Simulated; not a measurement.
Question: Coulomb parameter of the 6d shell of the dubnium ion Db3+ in the model configuration [Rn] 5f14 6d1 7s1, as a second difference U = [E(n + 0.25) + E(n - 0.25) - 2 E(n)] / (0.25)^2 with all orbitals relaxed. "Bare": the charge of the atom changes with n. "Screened": the 7s shell takes up the change at fixed total charge, which measures U(6d,6d) + U(7s,7s) - 2 U(6d,7s). Calculated with a radial shooting solver on a logarithmic mesh with Libxc functionals: Dirac Kohn-Sham, PBEsol, spin-unpolarised, spherical densities, point nucleus; open shells are shared between the two j in proportion to 2j + 1. Estimate both.

Answer: U(bare) = 10.466 eV, U(screened by 7s) = 0.346 eV.

Time and hardware: 5 timed runs behind this took 0.18 to 0.2 s of wall time each (median 0.19 s), on one thread (processor not recorded).
